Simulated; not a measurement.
Values are calculated unless marked as measured or tabulated.
All-electron atom: Ar in [Ne] 3s1 3p6 4s1 (not the ground configuration). Code: a radial shooting solver on a logarithmic mesh with Libxc functionals. Model: non-relativistic Kohn-Sham, SCAN, spin-unpolarised, spherical densities, point nucleus; meta-GGA in the generalised Kohn-Sham scheme.

Unscreened Slater integrals over Kohn-Sham orbitals (eV).

F0(4s,4s): 4.5709
F0(4s,3p): 5.8963
G1(4s,3p): 0.28598
F0(4s,3s): 5.9367
G0(4s,3s): 0.17833
F0(4s,2p): 6.1902
G1(4s,2p): 0.079600
F0(3p,3p): 15.882
F2(3p,3p): 7.9695
F0(3p,3s): 16.779
G1(3p,3s): 11.124
F0(3p,2p): 21.715
F2(3p,2p): 3.7107
G0(3p,2p): 1.4482
G2(3p,2p): 1.4606
F0(3s,3s): 17.834
F0(3s,2p): 23.733
G1(3s,2p): 1.7408
F0(2p,2p): 66.215
F2(2p,2p): 30.855

The run behind this took 0.18 s (wall time) on one thread (processor not recorded).
